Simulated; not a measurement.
Isolated molecules relaxed with PBE0-D4/def2-TZVP; ΔE leaves out vibrations. CCSD(T)/CBS adds triple-zeta CCSD(T) − MP2 to the extrapolated MP2 energy (def2 sets, frozen cores). This one scheme is used for every species. DFT in def2-TZVPP. Elements past krypton have def2 core potentials. For Br, I outer-core shells are correlated without core-valence functions, which leaves a few kJ/mol of doubt a bond. Scalar relativity is left out up to krypton. Each species was taken in one conformer, which may not be the lowest.

Reaction (substitution at a C–C bond): `[AlH2][CH2]CI` + HBr → `BrCI` + `[CH3][AlH2]`

Task: Is it downhill or uphill in electronic energy at CCSD(T)/CBS, and by how much? (Estimate.)

Result: The calculation gave: Uphill: ΔE = +26.0 kJ/mol.

Task: What do these levels give: PBE-D4, ωB97X-V, ωB97M-V, CCSD/def2-TZVPP, HF/def2-QZVPP, MP2/CBS(def2)? (An estimate is asked.)

Result: Computed: PBE-D4 23.7, ωB97X-V 24.1, ωB97M-V 24.6, CCSD/def2-TZVPP 27.2, HF/def2-QZVPP 26.7, MP2/CBS(def2) 24.0 kJ/mol.

Largest T1 diagnostic among the species: 0.009.

From PBE to PBE0 (25 % exact exchange), in def2-TZVPP and without D4, ΔE moves by +3.3 kJ/mol.

Wall-clock times of runs on species here (2 to 10 atoms): PBE-D4/def2-TZVPP single point (4 runs), 0.55 to 3.2 s each on 2 to 4 threads; CCSD(T)/def2-QZVPP single point (2 runs), 6.5 s to 6.2 min each on 2 threads. They ran on AMD EPYC 7R13 or Arm Neoverse V1 (where recorded). Some hosts were shared with other jobs. The program was a development build.
